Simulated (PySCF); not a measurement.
Electron correlation in Rn⁵⁶⁺ (radon, charge +56)

Starting occupation: [Ar] 3d10 4s2. Calculation: PySCF 2.14, in an uncontracted even-tempered set (18 s from 4 bohr⁻², ratio 2.6; 15 p from 5.2 bohr⁻², ratio 2.6; 10 d from 5.2 bohr⁻², ratio 2.6; 6 f from 5.3 bohr⁻², ratio 2.8); X2C-1e with screened-nucleus spin-orbit coupling, Gaussian nucleus. Frozen: [Ar]; 12 electrons correlated; the 90 highest virtual spinors left out.

MP2 pair energies summed by pair of shells (mhartree):

```json
{"pair": "3d3/2-3d5/2", "energy": "-190.79", "share (%)": "34.9"}
{"pair": "3d5/2-3d5/2", "energy": "-134.88", "share (%)": "24.6"}
{"pair": "4s1/2-4s1/2", "energy": "-65.98", "share (%)": "12.1"}
{"pair": "3d5/2-4s1/2", "energy": "-59.31", "share (%)": "10.8"}
{"pair": "3d3/2-3d3/2", "energy": "-58.31", "share (%)": "10.7"}
{"pair": "3d3/2-4s1/2", "energy": "-37.97", "share (%)": "6.9"}
```

Total MP2 correlation energy: -547.24 mhartree.

The virtual space was cut to 68 spinors, which keep -527.27 of the -547.24 mhartree of MP2 correlation.

```csv
level,correlation energy (mhartree)
CCSD,-529.96
(T),-0.55
CCSD(T),-530.51
```

Diagnostics: T1 = 9.4e-05, largest double amplitude 0.061.

Cost of the coupled-cluster step: 170 s of wall time on 1 thread of Neoverse-N1 (shared host), for 12 occupied and 68 virtual spinors.

The coupled-cluster values are those of the cut space; adding the MP2 remainder, -19.97 mhartree, estimates the full space.

At this charge the one-electron X2C treatment keeps the bare 1/r₁₂, with no two-electron picture change or Breit term. The effect here is smaller than on the frozen 1s shell.
